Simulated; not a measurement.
Compare A (`NC[SiH]([SiH3])S`) with its isomer B (`CS[SiH2][SiH2]N`).

Isolated molecules relaxed with PBE0-D4/def2-TZVP; ΔE leaves out vibrations. CBS: MP2 limit from def2 TZ/QZ plus the TZ coupled-cluster correction, frozen cores. DFT in def2-TZVPP. B3LYP here is the variant with VWN-RPA as its local correlation; programs differ in this. One conformer a species, not always the lowest.

(1) Which is lower in electronic energy at CCSD(T)/CBS, and by how much? (An estimate is asked.)

(2) Give E(B) − E(A) in kcal/mol with CCSD(T)/def2-TZVPP, B3LYP, CCSD/def2-TZVPP, PBE0-D4, PBE-D4, ωB97M-V, r2SCAN-D4. (An estimate is asked.)

Largest T1 diagnostic: 0.011.

## Answers

(1) The calculation gave: B, by 18.2 kcal/mol.

(2) The program gave: CCSD(T)/def2-TZVPP -17.0, B3LYP -17.5, CCSD/def2-TZVPP -17.1, PBE0-D4 -16.9, PBE-D4 -16.4, ωB97M-V -17.7, r2SCAN-D4 -18.0. None reverses the order clearly.

Wall-clock times of runs on species here: PBE0-D4/def2-TZVP relaxation (2 runs), 36 to 92 s each. They ran on one NVIDIA H100 GPU, with 2 threads of AMD EPYC 7R13. Shared hosts and GPUs; development build.
